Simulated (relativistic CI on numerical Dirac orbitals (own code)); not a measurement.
# Line list: Electric-dipole lines, Rn LXXXI

These numbers are calculated, not measured: Dirac-Coulomb-Breit CI, separate exchange-only KLI orbitals for each configuration, model QED, unscaled Slater integrals (own radial code, finite nucleus).

Configurations in the expansion (outside the closed core 1s2): 2s2 2p2, 2s 2p3, 2p4, 2s2 2p 3s, 2p3 3s, 2s2 2p 3p, 2p3 3p, 2p3 3d, 2s2 2p 3d, 2s 2p2 3s, 2s 2p2 3p, 2s 2p2 3d, 2s2 2p 4s, 2s2 2p 4p, 2s2 2p 4d, 2s2 2p 4f, 2s2 3s2, 2s2 3s 3p, 2s2 3s 3d, 2s2 2p 5s, 2s 2p2 4s, 2s2 3p2, 2s2 2p 5p, 2s2 2p 5d, 2s2 2p 5f, 2s2 2p 5g, 2s 2p2 4p, 2s2 3p 3d, 2s 2p2 4d, 2s 2p2 4f, 2s 2p 3s2, 2s2 3d2, 2s 2p 3s 3p, 2s 2p 3s 3d, 2s 2p 3p2, 2s 2p 3p 3d. Levels of other configurations are missing.

```
λ vac (nm)                 Lower                  Upper   A (s⁻¹)        gf  Branching (%)
   0.07700      2s2 2p2 3P_1 [2]   2s2 2p 3d 3D°_2 [69]  1.45e+15  6.45e-01           45.0
   0.07704      2s2 2p2 1D_2 [3]   2s2 2p 3d 3F°_3 [70]  2.88e+15  1.79e+00           96.6
   0.07714     2s 2p3 1D°_2 [12]   2s 2p2 3d 3F_3 [201]  2.84e+15  1.78e+00           96.1
   0.07721      2s 2p3 3D°_3 [9]   2s 2p2 3d 3F_4 [191]  2.92e+15  2.35e+00           98.8
   0.07726      2s2 2p2 3P_0 [1]   2s2 2p 3d 3D°_1 [32]  3.84e+15  1.03e+00           88.4
   0.07730      2s 2p3 3P°_2 [4]    2s 2p2 3d 3P_1 [97]  3.52e+15  9.47e-01           89.5
   0.07736      2s 2p3 3P°_2 [4]    2s 2p2 3d 3D_2 [93]  3.20e+15  1.43e+00           85.2
   0.07740      2s 2p3 1P°_1 [5]   2s 2p2 3d 3F_2 [103]  3.73e+15  1.68e+00           94.7
   0.07740      2s 2p3 1P°_1 [5]   2s 2p2 3d 3D_1 [102]  3.34e+15  9.01e-01           88.0
   0.07740      2s 2p3 3P°_2 [4]    2s 2p2 3d 3D_3 [92]  3.05e+15  1.92e+00           92.9
   0.07756         2p4 3P_2 [14]     2p3 3d 3D°_2 [241]  3.54e+15  1.60e+00           92.8
   0.07758         2p4 3P_2 [14]     2p3 3d 3F°_3 [240]  3.27e+15  2.07e+00           93.0
   0.09226     2s 2p3 3P°_2 [16]   2s 2p2 3d 3D_3 [221]  2.36e+15  2.11e+00           89.4
   0.09244      2s2 2p2 3P_2 [6]   2s2 2p 3d 3D°_3 [83]  2.44e+15  2.19e+00           90.2
   0.09253      2s2 2p2 3P_2 [6]   2s2 2p 3d 3D°_3 [81]  2.25e+15  2.02e+00           88.7
   0.09271      2s2 2p2 3P_1 [2]   2s2 2p 3d 3P°_2 [33]  2.50e+15  1.61e+00           89.7
   0.09276     2s 2p3 1P°_1 [17]   2s 2p2 3d 3P_2 [226]  4.71e+15  3.04e+00           93.4
   0.09279      2s2 2p2 1D_2 [3]   2s2 2p 3d 3F°_3 [34]  2.86e+15  2.58e+00          100.0
   0.09280      2s 2p3 5S°_2 [8]   2s 2p2 3d 3F_3 [107]  3.78e+15  3.42e+00           95.7
   0.09282      2s 2p3 5S°_2 [8]   2s 2p2 3d 3P_2 [106]  1.92e+15  1.24e+00           76.6
   0.09284      2s 2p3 3D°_3 [9]   2s 2p2 3d 3F_4 [111]  3.65e+15  4.24e+00           99.5
   0.09286      2s 2p3 3D°_3 [9]   2s 2p2 3d 3D_3 [110]  2.20e+15  1.99e+00           78.4
   0.09290     2s 2p3 3P°_2 [16]   2s 2p2 3d 3D_2 [214]  3.80e+15  2.46e+00           91.7
   0.09291      2s2 2p2 1S_0 [7]   2s2 2p 3d 1P°_1 [84]  2.80e+15  1.09e+00           90.2
   0.09291         2p4 1D_2 [19]     2p3 3d 3F°_3 [266]  2.16e+15  1.96e+00           94.8
   0.09292      2s 2p3 3P°_2 [4]    2s 2p2 3d 3D_3 [39]  2.86e+15  2.60e+00          100.0
   0.09296     2s 2p3 3S°_1 [11]   2s 2p2 3d 3P_2 [117]  3.69e+15  2.39e+00           87.1
   0.09300     2s 2p3 3P°_2 [16]   2s 2p2 3d 3D_3 [210]  2.64e+15  2.40e+00           97.8
   0.09301     2s 2p3 1D°_2 [12]   2s 2p2 3d 1F_3 [118]  4.02e+15  3.65e+00           97.7
   0.09322         2p4 1D_2 [19]     2p3 3d 1D°_2 [264]  3.79e+15  2.47e+00           93.1
   0.09324         2p4 3P_2 [14]     2p3 3d 3D°_3 [131]  4.64e+15  4.23e+00           98.5
   0.09324         2p4 1D_2 [19]     2p3 3d 1F°_3 [263]  3.39e+15  3.10e+00           96.7
   0.09324         2p4 3P_1 [18]     2p3 3d 3D°_2 [261]  3.53e+15  2.30e+00           89.8
   0.09354      2s 2p3 1P°_1 [5]    2s 2p2 3d 3D_2 [40]  2.57e+15  1.68e+00           90.2
   0.26724  2s2 2p 3d 3F°_2 [31]   2s2 2p 4f 3G_3 [147]  5.96e+14  4.46e+00           92.6
   0.26758  2s2 2p 3d 3F°_3 [70]   2s2 2p 4f 3G_4 [300]  5.74e+14  5.54e+00           89.2
   0.26819   2s 2p2 3d 3D_2 [38]  2s 2p2 4f 3F°_3 [157]  5.88e+14  4.44e+00           91.9
   0.26883  2s2 2p 3d 3D°_1 [32]   2s2 2p 4f 3F_2 [148]  5.33e+14  2.89e+00           81.0
   0.27709  2s 2p2 3d 3G_5 [108]  2s 2p2 4f 3H°_6 [360]  6.00e+14  8.98e+00           99.6
   0.27821  2s2 2p 3d 3P°_2 [33]   2s2 2p 4f 3D_3 [150]  5.53e+14  4.49e+00           88.1
   0.27858  2s2 2p 3d 3F°_3 [34]   2s2 2p 4f 3G_4 [149]  6.05e+14  6.34e+00           97.1
   0.27867   2s 2p2 3d 3D_3 [39]  2s 2p2 4f 3F°_4 [159]  6.04e+14  6.33e+00           97.1
   0.27983   2s 2p2 3d 3D_2 [40]  2s 2p2 4f 3F°_3 [160]  5.72e+14  4.70e+00           92.4
   0.36670      2s2 2p2 1D_2 [3]      2s 2p3 1D°_2 [12]  8.13e+13  8.19e-01           92.6
   0.61136  2s2 2p 4f 3G_4 [149]  2s2 2p 5g 3H°_5 [252]  1.82e+14  1.12e+01           98.0
```

Terms are leading LS components. Brackets give the number of a level in order of energy, since labels repeat. The list gives strong lines, with weight on those to low levels, without lines whose two gauges differ by over a factor of 2.5, among the lowest 400 of 791 levels, so that lines to higher ones, which can be the strongest, are missing. Levels whose partners in the same complex of configurations lie outside the list can be far off, and so can their lines. Rates are taken at the computed energies, electric ones in the length gauge.

At this charge energies of transitions that change n are usually good to better than 1 %, and those within a shell (Δn = 0) to a few per cent.

LS names give the leading component of a level, which can be under half, so a name can repeat, a term be missing and a line seem to break the LS rules.

Run time: the run behind this took 4.3 s (wall time) on one thread (processor not recorded).
